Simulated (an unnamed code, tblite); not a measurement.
Forces on [Ga(NMe2)H3]- (C₂H₉GaN⁻) at its PBE-D4/def2-SVPD geometry. Total charge -1; singlet.

The xTB rows come from tblite.

GFN1-xTB (tblite), largest force 1.47 eV/Å:

```xyz
13
positions Å, forces eV/Å
Ga    0.420    1.720    0.174    0.293    0.738    0.232
N    -0.265   -0.054   -0.358   -0.009    0.683   -0.177
C    -1.197   -0.671    0.542   -0.715   -1.016    0.781
C     0.711   -0.999   -0.820    0.712   -1.259   -0.238
H    -1.752   -1.519    0.054    0.231    0.423    0.207
H    -1.951    0.064    0.892    0.285   -0.258   -0.195
H    -0.719   -1.117    1.469   -0.225    0.267   -0.512
H     1.425   -0.515   -1.519   -0.324   -0.153    0.240
H     1.328   -1.468    0.007   -0.348    0.286   -0.424
H     0.236   -1.860   -1.365    0.217    0.425    0.217
H    -0.884    2.626    0.498    0.415   -0.192   -0.123
H     1.295    2.257   -1.080   -0.276   -0.078    0.377
H     1.354    1.536    1.505   -0.257    0.135   -0.386
```

r2SCAN-D4/def2-TZVPD (unnamed code), largest force 0.46 eV/Å:

```
Ga -0.031 -0.159 -0.005
N 0.025 0.157 -0.003
C -0.161 -0.169 0.228
C 0.221 -0.235 -0.046
H 0.215 0.316 0.176
H 0.327 -0.282 -0.166
H -0.167 0.167 -0.347
H -0.315 -0.172 0.292
H -0.235 0.178 -0.300
H 0.169 0.324 0.208
H 0.123 -0.088 -0.037
H -0.089 -0.053 0.117
H -0.083 0.015 -0.117
```

Wall-clock, with 13 atoms in the input: r2SCAN-D4/def2-TZVPD single point in the unnamed code, 11 s on 2 threads on Arm Neoverse V2. Time covers all that its run computed. The hosts were shared, and the unnamed code was a development build.
